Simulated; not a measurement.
Isolated molecules relaxed with PBE0-D4/def2-TZVP; ΔE leaves out vibrations. CCSD(T)/CBS adds triple-zeta CCSD(T) − MP2 to the extrapolated MP2 energy (def2 sets, frozen cores). DFT in def2-TZVPP. Elements past krypton have def2 core potentials. For Cd, Sn outer-core shells are correlated without core-valence functions, which leaves a few kJ/mol of doubt a bond. Each species was taken in one conformer, which may not be the lowest.

Reaction (redistribution): `C[N](C)[Sn]([Cl])([N](C)C)[N](C)C` + `[SH][Cd][Cl]` → `C[N](C)[Sn]([Cl])([Cl])[N](C)C` + `C[N](C)[Cd][SH]`

`C[N](C)[Sn]([Cl])([N](C)C)[N](C)C`:

Z-matrix (Å, degrees):
```
C
N 1 1.442
H 1 1.102 2 113.0
H 1 1.093 2 110.7 3 -121.3
H 1 1.099 2 110.2 3 119.8
Sn 2 1.997 1 119.5 3 94.0
C 2 1.442 1 113.8 3 -57.7
Cl 6 2.340 2 106.4 1 164.1
N 6 2.007 2 115.3 1 -80.5
N 6 2.007 2 104.9 1 43.6
H 7 1.092 2 110.8 1 -177.9
H 7 1.101 2 113.0 1 60.7
H 7 1.098 2 110.0 1 -59.4
C 9 1.442 6 117.8 2 54.6
C 9 1.441 6 121.3 2 -156.7
C 10 1.444 6 118.7 2 55.5
C 10 1.443 6 118.5 2 -160.5
H 14 1.098 9 110.1 6 -149.7
H 14 1.094 9 110.9 6 -31.3
H 14 1.102 9 113.5 6 90.1
H 15 1.098 9 110.0 6 149.7
H 15 1.092 9 110.7 6 31.1
H 15 1.103 9 113.3 6 -90.4
H 16 1.098 10 110.0 6 -152.7
H 16 1.101 10 113.0 6 87.2
H 16 1.093 10 110.6 6 -33.9
H 17 1.093 10 110.7 6 33.7
H 17 1.101 10 113.3 6 -87.7
H 17 1.098 10 110.0 6 152.2
```

`[SH][Cd][Cl]`:

Cartesian coordinates in Å:
```
S 1.029 0.054 1.406
Cd 0.028 0.054 -0.691
Cl -0.924 0.060 -2.760
H -0.133 -0.168 2.044
```

`C[N](C)[Sn]([Cl])([Cl])[N](C)C`:

Cartesian coordinates in Å:
```
C 1.958 1.400 1.708
N 0.805 1.070 0.901
C -0.314 1.965 1.111
Sn 0.355 -0.846 0.565
Cl -0.758 -1.917 2.308
Cl 2.382 -1.955 0.278
N -0.872 -0.909 -1.008
C -1.669 -2.092 -1.243
C -0.385 -0.297 -2.227
H 2.774 0.699 1.523
H 1.742 1.404 2.787
H 2.314 2.402 1.439
H -1.159 1.681 0.478
H -0.658 1.990 2.155
H -0.021 2.986 0.834
H -1.129 -2.871 -1.803
H -2.557 -1.822 -1.827
H -2.011 -2.521 -0.300
H 0.206 0.594 -2.002
H -1.237 0.016 -2.843
H 0.233 -0.976 -2.834
```

`C[N](C)[Cd][SH]`:

```xyz
12

C     1.002    1.228    0.056
N     0.301   -0.029    0.055
C     0.943   -1.001   -0.791
Cd   -1.671   -0.108    0.402
S    -3.926   -0.257    0.953
H     0.530    1.947    0.731
H     1.067    1.698   -0.940
H     2.037    1.088    0.406
H     1.977   -1.177   -0.455
H     1.003   -0.693   -1.849
H     0.426   -1.963   -0.756
H    -3.688   -0.732    2.187
```

```csv
level,ΔE (kJ/mol)
PBE-D4,32.8
HF/def2-TZVPP,63.8
MP2/def2-TZVPP,41.1
SCS-MP2/def2-TZVPP,42.7
CCSD/def2-TZVPP,49.7
CCSD(T)/def2-TZVPP,46.2
HF/CBS(def2),63.4
MP2/CBS(def2),46.2
```

(1) What does CCSD(T)/CBS give? (Estimate.)

Largest T1 diagnostic among the species: 0.014.

Results:

(1) The program gave: +51.3 kJ/mol. The listed levels differ from it by -18.5, 12.5, -10.2, -8.6, -1.6, -5.1, 12.1, -5.1 kJ/mol.

From PBE to PBE0 (25 % exact exchange), in def2-TZVPP and without D4, ΔE moves by +12.1 kJ/mol. In def2-TZVPP, CCSD(T) changes the Hartree–Fock value by −17.6 kJ/mol (the triples alone add −3.5 kJ/mol) and MP2 changes it by −22.7 kJ/mol.

CCSD(T)/CBS has its own doubt, a few kJ/mol and more with outer-core shells, so smaller differences from it don't rank the levels.

Wall-clock times of runs on species here (4 to 29 atoms): PBE-D4/def2-TZVPP single point (4 runs), 1.1 to 43 s each on 2 to 11 threads, plus one NVIDIA H100 GPU for 3 of the runs; PBE0-D4/def2-TZVPP single point (4 runs), 1.2 to 27 s each on 2 to 11 threads, plus one NVIDIA H100 GPU for 3 of the runs; PBE0-D4/def2-TZVP vibrational analysis, 16 s on 2 threads; PBE0-D4/def2-TZVP relaxation (4 runs), 7.5 s to 1.8 min each on 2 to 11 threads, plus one NVIDIA H100 GPU for 3 of the runs; CCSD(T)/def2-TZVPP single point (4 runs), 10 s to 1.8 min each on 2 to 11 threads, plus one NVIDIA H100 GPU for 3 of the runs. The processor was AMD EPYC 7R13 (where recorded). Some hosts and some GPUs were shared, and the program was a development build.
